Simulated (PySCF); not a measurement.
## ThF₃: one-bond stretch

Computed with UPBE0 in PySCF with Th Stuttgart RSC 1997 with ECP60, F def2-SVP; scalar-relativistic core potentials, no spin–orbit coupling; density-fitted integrals.

Rigid scan from the doublet minimum (Th–F 2.091 Å (×3); F–Th–F 120.0° (×3)). Coordinate: the bond from Th to the last atom (F) scaled, the rest fixed. Energies in kJ/mol from the minimum.

(1) Predict the curve at 0.92, 0.96, 1.00, 1.05, 1.12, 1.20, 1.35, 1.55, 1.80, 2.20.

## Answers

(1) 
```json
{"scale of one bond": "0.92", "E (kJ/mol)": "36.3", "dipole size (D)": "1.15", "⟨S²⟩": "0.75"}
{"scale of one bond": "0.96", "E (kJ/mol)": "8.0", "dipole size (D)": "0.56", "⟨S²⟩": "0.75"}
{"scale of one bond": "1.00", "E (kJ/mol)": "0.0", "dipole size (D)": "0.00", "⟨S²⟩": "0.75"}
{"scale of one bond": "1.05", "E (kJ/mol)": "9.5", "dipole size (D)": "0.67", "⟨S²⟩": "0.75"}
{"scale of one bond": "1.12", "E (kJ/mol)": "45.2", "dipole size (D)": "1.54", "⟨S²⟩": "0.75"}
{"scale of one bond": "1.20", "E (kJ/mol)": "102.4", "dipole size (D)": "2.46", "⟨S²⟩": "0.75"}
{"scale of one bond": "1.35", "E (kJ/mol)": "222.2", "dipole size (D)": "4.07", "⟨S²⟩": "0.75"}
{"scale of one bond": "1.55", "E (kJ/mol)": "367.1", "dipole size (D)": "–", "⟨S²⟩": "0.75"}
{"scale of one bond": "1.80", "E (kJ/mol)": "504.9", "dipole size (D)": "–", "⟨S²⟩": "0.82"}
{"scale of one bond": "2.20", "E (kJ/mol)": "606.6", "dipole size (D)": "–", "⟨S²⟩": "1.09"}
```

Spin contamination is strong at 2.20, so these points are less reliable.

With open d or f shells other occupations or spin states may lie lower. The pruned grid is coarse for the open f shell: energies are uncertain by about 2 kJ/mol and soft modes are noisy. With an element this heavy the missing spin–orbit coupling can shift these numbers.

Timing: the PySCF run behind this (4 atoms in its input) took 35 s (wall time) on 8 threads (processor not recorded).
